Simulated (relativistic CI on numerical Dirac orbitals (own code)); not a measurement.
## Radial parameters of Og LX

Computed by Dirac-Coulomb-Breit CI, KLI orbitals optimised for each configuration, model QED, unscaled Slater integrals (own radial code, finite nucleus).

Slater integrals F^k, G^k are unscaled and averaged over j, outside the closed core [Ar] 3d10; ζ comes from projecting the Hamiltonian with its Breit term on Σ l·s of the shell.

- 4s2 4p6 4d10 4f13: ζ(4f) = 117340 cm⁻¹; <r>(4f) = 0.221, <r^2>(4f) = 0.05556 (bohr units).
- 4s2 4p6 4d9 4f14: ζ(4d) = 546590 cm⁻¹; <r>(4d) = 0.2375, <r^2>(4d) = 0.06477 (bohr units).
- 4s2 4p6 4d10 4f12 5s: F^2(4f,4f) = 482360, F^4(4f,4f) = 316120, F^6(4f,4f) = 231740, ζ(4f) = 118600, G^3(4f,5s) = 75124 cm⁻¹; <r>(4f) = 0.2201, <r^2>(4f) = 0.05511, <r>(5s) = 0.372, <r^2>(5s) = 0.1549 (bohr units).

Averages of the first 10 configurations, taken without configuration mixing, which lowers the lowest level and can move excited configurations by several eV; other configurations of the list can lie among them:

```
          Configuration  Parity  States  Average energy above the lowest level (eV)
      4s2 4p6 4d10 4f13     odd      14                                        22.0
       4s2 4p6 4d9 4f14    even      10                                       650.9
   4s2 4p6 4d10 4f12 5s    even     182                                       525.7
  4s2 4p6 4d10 4f11 5s2     odd     364                                      1047.4
      4s2 4p5 4d10 4f14     odd       6                                      1531.4
   4s2 4p6 4d10 4f12 5p     odd     546                                       930.3
4s2 4p6 4d10 4f11 5s 5p    even    4368                                      1447.4
    4s2 4p6 4d9 4f13 5s     odd     280                                      1149.8
   4s2 4p6 4d9 4f12 5s2    even     910                                      1666.6
   4s2 4p6 4d10 4f12 5d    even     910                                      1300.7
```

Run time: the calculation behind this took 1.6 s on one thread (processor not recorded).
